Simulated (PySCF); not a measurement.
Level of theory: PBE-D3(BJ)/def2-TZVP // BP86-D3(BJ)/def2-SVP in PySCF 2.14.0. Isolated molecules, 0 K electronic values unless said otherwise. One relaxed conformer stands for a flexible species; it need not be the lowest. 

Reference species: [Hf(Cl)4] (neutral, multiplicity 1).

* **charge on the central atom (Mulliken)**: 1.09 e
* **coordination number**: 4
* **mean distance from the central atom to its bonded neighbours**: 2.338 Å

Changed species: [Hf(Cl)3(OCH3)] (1 of 4 Cl replaced by OCH3; the reference has 0 of 4 Cl replaced by OCH3).

Task: Predict the effect on the charge on the central atom (Mulliken), coordination number and mean distance from the central atom to its bonded neighbours.

Result: the charge on the central atom (Mulliken) rises by 0.07 e, to 1.16 e; the coordination number hardly moves; the mean distance from the central atom to its bonded neighbours falls by 0.095 Å, to 2.243 Å.
